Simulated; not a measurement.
Reaction (ligand exchange at a B–O bond): `COB(O)O[SiH3]` + H₂S → `COB(O)S` + silanol

Isolated molecules relaxed with PBE0-D4/def2-TZVP; ΔE leaves out vibrations. CCSD(T)/CBS adds triple-zeta CCSD(T) − MP2 to the extrapolated MP2 energy (def2 sets, frozen cores). This one scheme is used for every species. DFT in def2-TZVPP. B3LYP here is the variant with VWN-RPA as its local correlation; programs differ in this. One conformer a species, not always the lowest.

`COB(O)O[SiH3]`:

```xyz
13

C     0.164    1.414    1.541
O    -0.045    0.318    0.685
B     0.281    0.369   -0.646
O     0.822    1.458   -1.264
O     0.049   -0.737   -1.399
Si   -0.580   -2.200   -0.977
H    -0.181    1.136    2.536
H     1.226    1.676    1.608
H    -0.404    2.294    1.217
H     0.968    2.210   -0.688
H     0.265   -2.863    0.049
H    -0.602   -3.024   -2.208
H    -1.962   -2.051   -0.454
```

H₂S:

Cartesian coordinates in Å:
```
S -0.499 0.159 -0.330
H 0.644 -0.478 -0.623
H -0.145 0.320 0.953
```

`COB(O)S`:

```xyz
10

C     0.458   -0.140   -1.529
O     0.572    0.568   -0.312
B    -0.126    0.214    0.798
O     0.027    0.936    1.941
S    -1.265   -1.213    0.783
H    -0.568   -0.109   -1.907
H     0.761   -1.184   -1.407
H     1.117    0.338   -2.253
H     0.651    1.658    1.819
H    -1.627   -1.068    2.067
```

`O[SiH3]`:

Cartesian coordinates in Å:
```
O 0.297 0.502 -1.141
Si -0.197 -0.240 0.245
H 0.983 1.167 -1.073
H 0.921 -0.964 0.909
H -1.248 -1.201 -0.162
H -0.755 0.736 1.222
```

CCSD(T)/CBS gives +13.1 kcal/mol.

Question: Another level gave +11.6 kcal/mol. Which?
A. PBE0/def2-TZVPP
B. PBE/def2-TZVPP
C. r2SCAN-D4/def2-TZVPP
D. B3LYP/def2-TZVPP

Answer: A. PBE0 11.6, r2SCAN-D4 12.6, B3LYP 13.6, PBE 10.3 kcal/mol.

Largest T1 diagnostic among the species: 0.012.

From PBE to PBE0 (25 % exact exchange), in def2-TZVPP and without D4, ΔE moves by +1.3 kcal/mol. In def2-TZVPP, CCSD(T) changes the Hartree–Fock value by −3.9 kcal/mol (the triples alone add −0.8 kcal/mol) and MP2 changes it by −5.4 kcal/mol.

CCSD(T)/CBS has its own doubt, a few kJ/mol and more with outer-core shells, so smaller differences from it don't rank the levels.

Wall times of runs on species here (3 to 13 atoms): PBE0-D4/def2-TZVPP single point (4 runs), 0.25 to 4.3 s each on 2 threads, plus one NVIDIA H100 GPU for one of the runs; r2SCAN-D4/def2-TZVPP single point (4 runs), 0.45 to 6.5 s each on 2 threads, plus one NVIDIA H100 GPU for one of the runs; PBE0-D4/def2-TZVP relaxation (4 runs), 0.6 to 52 s each on 2 threads, plus one NVIDIA H100 GPU for 2 of the runs; PBE0-D4/def2-TZVP vibrational analysis (2 runs), 2.9 to 22 s each on 2 threads. The processor was AMD EPYC 7R13 (where recorded). Some hosts and some GPUs were shared, and the program was a development build.
